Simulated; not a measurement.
Reactions of `[NH]=[W](=[NH])([Cl])[Cl]`.

Computed with an electronic-structure code on PBE0-D4/def2-TZVP structures; ΔE is electronic, products minus reactants. CCSD(T)/CBS adds triple-zeta CCSD(T) − MP2 to the extrapolated MP2 energy (def2 sets, frozen cores). This one scheme is used for every species. Elements past krypton have def2 core potentials. For W outer-core shells are correlated without core-valence functions, which leaves a few kJ/mol of doubt a bond. One conformer a species, not always the lowest.

**Question.** Order these by ΔE at CCSD(T)/CBS, lowest first. (Estimate.)
A. `[NH]=[W](=[NH])([Cl])[Cl]` + H₂O → `[NH]=[W](=[NH])([OH])[Cl]` + HCl
B. `[NH]=[W](=[NH])([Cl])[Cl]` + CH₃OH → `C[O][W](=[NH])(=[NH])[Cl]` + HCl
C. `[NH]=[W](=[NH])([Cl])[Cl]` + NH₃ → `[NH]=[W](=[NH])([NH2])[Cl]` + HCl
D. `[NH]=[W](=[NH])([Cl])[Cl]` + CH₄ → `[CH3][W](=[NH])(=[NH])[Cl]` + HCl

**Answer.** B (+5.7 kcal/mol), A (+9.1 kcal/mol), C (+12.4 kcal/mol), D (+32.5 kcal/mol).

Largest T1 diagnostic: 0.020, for `[NH]=[W](=[NH])([OH])[Cl]`.

Wall-clock times of runs on species here: PBE0-D4/def2-TZVP vibrational analysis (9 runs), 0.8 s to 2 min each. They ran on 2 to 4 threads of various AMD EPYC and Arm Neoverse processors (where recorded). Some shared hosts; development build.
